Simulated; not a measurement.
All-electron atom: Np0.5+ in [Rn] 5f(up 2, down 2) 7s2 6d(up 0.5, down 0) (fractional occupations, a model configuration).

Method: scalar-relativistic Kohn-Sham, PBE, spin-polarised, spherical densities, point nucleus; computed with a radial shooting solver on a logarithmic mesh with Libxc functionals.

Energy parts (eV):
total: -782796.97
kinetic: 926312.83
electron-nucleus: -1986387.26
Hartree: 290367.71
exchange-correlation: -13090.25

Orbitals (lengths in bohr, moments of r in powers of bohr; <r^-3> diverges for s and p1/2):
1s up: occ. 1; eigenvalue (eV) -119233.8
1s down: occ. 1; eigenvalue (eV) -119233.8
2s up: occ. 1; eigenvalue (eV) -22389.58
2s down: occ. 1; eigenvalue (eV) -22389.57
2p up: occ. 3; eigenvalue (eV) -18515.32; <r^-3> 49780
2p down: occ. 3; eigenvalue (eV) -18515.31; <r^-3> 49780
3s up: occ. 1; eigenvalue (eV) -5676.676
3s down: occ. 1; eigenvalue (eV) -5676.674
3p up: occ. 3; eigenvalue (eV) -4604.789; <r^-3> 12130
3p down: occ. 3; eigenvalue (eV) -4604.788; <r^-3> 12130
3d up: occ. 5; eigenvalue (eV) -3694.347; <r^-3> 1333
3d down: occ. 5; eigenvalue (eV) -3694.344; <r^-3> 1333
4s up: occ. 1; eigenvalue (eV) -1459.658
4s down: occ. 1; eigenvalue (eV) -1459.653
4p up: occ. 3; eigenvalue (eV) -1109.908; <r^-3> 3207
4p down: occ. 3; eigenvalue (eV) -1109.904; <r^-3> 3206
4d up: occ. 5; eigenvalue (eV) -764.4911; <r^-3> 322.0
4d down: occ. 5; eigenvalue (eV) -764.4858; <r^-3> 322.0
4f up: occ. 7; eigenvalue (eV) -400.3173; <r^-3> 72.27
4f down: occ. 7; eigenvalue (eV) -400.3121; <r^-3> 72.27
5s up: occ. 1; eigenvalue (eV) -329.5075
5s down: occ. 1; eigenvalue (eV) -329.4928
5p up: occ. 3; eigenvalue (eV) -220.8723; <r^-3> 767.6
5p down: occ. 3; eigenvalue (eV) -220.8606; <r^-3> 767.6
5d up: occ. 5; eigenvalue (eV) -108.1760; <r^-3> 63.07
5d down: occ. 5; eigenvalue (eV) -108.1669; <r^-3> 63.07
5f up: occ. 2; eigenvalue (eV) -7.8133; <r^-3> 6.195
5f down: occ. 2; eigenvalue (eV) -7.7311; <r^-3> 6.237
6s up: occ. 1; eigenvalue (eV) -53.5439
6s down: occ. 1; eigenvalue (eV) -53.4589
6p up: occ. 3; eigenvalue (eV) -27.5720; <r^-3> 122.8
6p down: occ. 3; eigenvalue (eV) -27.3993; <r^-3> 123.6
6d up: occ. 0.5; eigenvalue (eV) -5.4387; <r^-3> 4.280
6d down: occ. 0; eigenvalue (eV) -5.1844; <r^-3> 4.265
7s up: occ. 1; eigenvalue (eV) -7.1540
7s down: occ. 1; eigenvalue (eV) -6.9305

The highest occupied level is 6d up at -5.439 eV. Summed over all electrons, <r^2> = 91.19 bohr^2, which gives a Langevin (diamagnetic) susceptibility term of -72.2 x 10^-6 cm^3/mol.

Cost: the run behind this needed 0.54 s on one thread of Arm Neoverse N1. The host was shared with other jobs, which can slow a run.
